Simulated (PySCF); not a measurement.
# Radiative rates from a computed spectrum

C6H7S (charge +1).
Z-matrix (Å and degrees, GFN2-xTB geometry), rows numbered from 1:
```
C 
C   1  1.4767
C   2  1.4041  1  119.91
C   3  1.3668  2  124.07  1   179.95
S   4  1.6958  3  124.81  2     0.17
C   5  1.6958  4  101.98  3    -0.84
C   6  1.3668  5  124.80  4     0.72
H   1  1.0931  2  109.16  3   -89.50
H   1  1.0872  2  111.63  3    28.79
H   1  1.0872  2  111.60  3   152.24
H   3  1.0819  2  118.07  1    -0.13
H   4  1.0805  3  120.98  2   179.78
H   6  1.0805  5  114.24  4  -179.61
H   7  1.0819  2  118.04  1     0.07
```

The calculation used TDDFT PBE0/def2-SVPD, vertical, gas phase, core orbitals frozen in the response in PySCF 2.14.0, density-fitted response routines.

Computed singlets with f of 0.002 or more:

| state | E (eV) | f |
| --- | --- | --- |
| S1 | 5.05 | 0.038 |
| S2 | 5.16 | 0.203 |
| S4 | 6.04 | 0.0068 |
| S5 | 6.36 | 0.177 |

Q: Give A, τ, |μ| and ∫σ dE for each state.

A: A / s⁻¹ = 0.6670 f (ν̃ / cm⁻¹)² and τ = 1/A in vacuum; |μ| follows from f = (2/3) ΔE |μ|² (atomic units, 1 au = 2.5417 D); ∫σ dE = 109.76 f Mb·eV.

```json
{"state": "S1", "A (s⁻¹)": "4.2×10⁷", "τ": "24 ns", "|μ| (D)": "1.41", "∫σ dE (Mb·eV)": "4.2"}
{"state": "S2", "A (s⁻¹)": "2.3×10⁸", "τ": "4.3 ns", "|μ| (D)": "3.22", "∫σ dE (Mb·eV)": "22"}
{"state": "S4", "A (s⁻¹)": "1.1×10⁷", "τ": "93 ns", "|μ| (D)": "0.54", "∫σ dE (Mb·eV)": "0.75"}
{"state": "S5", "A (s⁻¹)": "3.1×10⁸", "τ": "3.2 ns", "|μ| (D)": "2.71", "∫σ dE (Mb·eV)": "19"}
```

Only emission to the ground state at the vertical energy is counted.

Q: By what factor does the largest A in the list exceed the smallest?

A: S5 has 29 times the rate of S4.

Q: Which computed singlets stay under f = 0.002?

A: S3 (5.99 eV, f 0.0002) and S6 (6.87 eV, f 0.0017).

Q: How much energy does a mole of photons resonant with S5 carry?

A: 6.363 eV × 96.485 = 614 kJ/mol (147 kcal/mol).

Timing: the TDDFT PBE0/def2-SVPD run behind this (14 atoms in its input) took 25 s of wall time on one thread of Arm Neoverse V1, with a peak memory of 0.84 GiB. The host was shared, so the time is rough.
